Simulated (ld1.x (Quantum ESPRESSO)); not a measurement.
Which change was made? (At, TM)

```
Element                 : At
Generator               : ld1.x (Quantum ESPRESSO) 7.5
Type                    : norm-conserving Troullier–Martins (Kleinman–Bylander form)
Functional              : LDA (PZ)
Relativity              : fully relativistic
Frozen core             : [Xe] 4f14 5d10
Valence charge          : 7
Reference configuration : 6s2 6p5
Partial waves           : 6p (bound): rc 1.90 bohr; 6s (bound): rc 1.80 bohr
Local potential         : the s channel
Core correction         : Bessel-smoothed model core inside 1.10 bohr
```

Open shells are filled in proportion to 2j + 1 (rel_dist='average').

Cutoffs, loose and tight: the cutoffs (Ry, on a coarse ladder) from which the occupation-weighted sum of valence levels, in a spherical-Bessel basis at the reference potential, stays within 10 and 1 mRy of its value at 400 Ry. They do not see the model core or the augmentation charge, which bear on the density cutoff. Test errors are all-electron minus pseudo excitation energies from the reference, over the configurations 6s2 6p4; 6s2 6p3; 6s2 6p2; 6s2 6p1; 6s2 6p5.3; 6s2 6p4.5; 6s1 6p5; variants that change the core or the reference have their own tests.

The base gives: outcome: generated; cutoff, loose: 35 Ry; cutoff, tight: 60 Ry; bound ghosts: none; largest test error (meV): -250.

After one change the result is: outcome: generated; cutoff, loose: 110 Ry; cutoff, tight: 180 Ry; bound ghosts: p1/2, p3/2; largest test error (meV): -288. Which change was it?
A. all radii but the core radius scaled by about 0.75 (s 1.34, p 1.42 bohr)
B. all radii but the core radius scaled by about 1.12 (s 2.02, p 2.14 bohr)
C. all radii but the core radius scaled by about 1.30 (s 2.34, p 2.48 bohr)
D. all radii but the core radius scaled by about 0.83 (s 1.48, p 1.58 bohr)

D. The others give: all radii but the core radius scaled by about 0.75 (s 1.34, p 1.42 bohr) → outcome: generated; cutoff, loose: 200 Ry; cutoff, tight: over 300 Ry; bound ghosts: p3/2, p1/2; largest test error (meV): -242 | all radii but the core radius scaled by about 1.30 (s 2.34, p 2.48 bohr) → outcome: generated; cutoff, loose: 25 Ry; cutoff, tight: 35 Ry; bound ghosts: none; largest test error (meV): -203 | all radii but the core radius scaled by about 1.12 (s 2.02, p 2.14 bohr) → outcome: generated; cutoff, loose: 30 Ry; cutoff, tight: 50 Ry; bound ghosts: none; largest test error (meV): -232.

Time and hardware: 5 timed runs behind this took 1.9 to 2.1 s of wall time each (median 2 s), on one thread (processor not recorded).
